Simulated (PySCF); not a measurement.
Isomers of C7H13NSSi, mass 171.054 u with the commonest isotopes. Method used: PBE0/pcSseg-1 in PySCF (dipole) on a GFN2-xTB geometry, gas phase. One conformer each, none proved a minimum here; rigid rotors.

Task: Order these by rotational constant C, smallest first.
A. `[CH3:1][S:2]/[CH:3]=[C:4](\[CH3:5])[CH2:6][SiH2:7][CH2:8][C:9]#[N:10]` with C1–S2–C3–C4 -173°, C3–C4–C6–Si7 97°, C4–C6–Si7–C8 -47°, C6–Si7–C8–C9 -53°
B. `[CH3:1][CH:2]([CH3:3])[S:4][C@@H:5]1[CH2:6][Si@@H:7]1[CH2:8][C:9]#[N:10]` with C1–C2–S4–C5 -68°, C2–S4–C5–C6 174°, C6–Si7–C8–C9 98°
C. `[CH:1]#[C:2][CH2:3][C@H:4]([CH2:5][C:6]([CH3:7])=[S:8])[NH:9][SiH3:10]` with C2–C3–C4–C5 59°, C3–C4–C5–C6 60°, C4–C5–C6–C7 -112°, C3–C4–N9–Si10 -151°

Result: B (448.8 MHz), C (468.6 MHz), A (483.4 MHz).

Task: Order these by rotational constant B, largest first.
A. `[CH:1]#[C:2][CH2:3][C@H:4]([CH2:5][C:6]([CH3:7])=[S:8])[NH:9][SiH3:10]` with C2–C3–C4–C5 59°, C3–C4–C5–C6 60°, C4–C5–C6–C7 -112°, C3–C4–N9–Si10 -151°
B. `[CH3:1][S:2]/[CH:3]=[C:4](\[CH3:5])[CH2:6][SiH2:7][CH2:8][C:9]#[N:10]` with C1–S2–C3–C4 -173°, C3–C4–C6–Si7 97°, C4–C6–Si7–C8 -47°, C6–Si7–C8–C9 -53°
C. `[CH3:1][CH:2]([CH3:3])[S:4][C@@H:5]1[CH2:6][Si@@H:7]1[CH2:8][C:9]#[N:10]` with C1–C2–S4–C5 -68°, C2–S4–C5–C6 174°, C6–Si7–C8–C9 98°

Result: A (689.2 MHz), B (657.5 MHz), C (509.4 MHz).

Task: Order these by radius of gyration √(Σ m r²/M), largest first.
A. `[CH3:1][S:2]/[CH:3]=[C:4](\[CH3:5])[CH2:6][SiH2:7][CH2:8][C:9]#[N:10]` with C1–S2–C3–C4 -173°, C3–C4–C6–Si7 97°, C4–C6–Si7–C8 -47°, C6–Si7–C8–C9 -53°
B. `[CH:1]#[C:2][CH2:3][C@H:4]([CH2:5][C:6]([CH3:7])=[S:8])[NH:9][SiH3:10]` with C2–C3–C4–C5 59°, C3–C4–C5–C6 60°, C4–C5–C6–C7 -112°, C3–C4–N9–Si10 -151°
C. `[CH3:1][CH:2]([CH3:3])[S:4][C@@H:5]1[CH2:6][Si@@H:7]1[CH2:8][C:9]#[N:10]` with C1–C2–S4–C5 -68°, C2–S4–C5–C6 174°, C6–Si7–C8–C9 98°

Result: C (2.656 Å), B (2.587 Å), A (2.548 Å).

| SMILES | point group | Ia (u·Å²) | Ib (u·Å²) | Ic (u·Å²) | κ | μa (D) | μb (D) | μc (D) |
| --- | --- | --- | --- | --- | --- | --- | --- | --- |
| C#CC[C@H](CC(C)=S)N[SiH3] | C1 | 478.56 | 733.28 | 1078.37 | -0.25 | 0.78 | 2.39 | 1.38 |
| CC(C)S[C@@H]1C[Si@@H]1CC#N | C1 | 295.13 | 992.08 | 1126.01 | -0.90 | 4.21 | 0.04 | 2.08 |
| CS/C=C(\C)C[SiH2]CC#N | C1 | 406.86 | 768.61 | 1045.52 | -0.54 | 1.24 | 2.08 | 1.01 |

Timing: 3 timed runs behind this (PBE0/pcSseg-1 NMR shielding; inputs of 23 atoms) took 2 to 3 min of wall time each, on one thread of Arm Neoverse N1. The hosts were shared with other jobs.
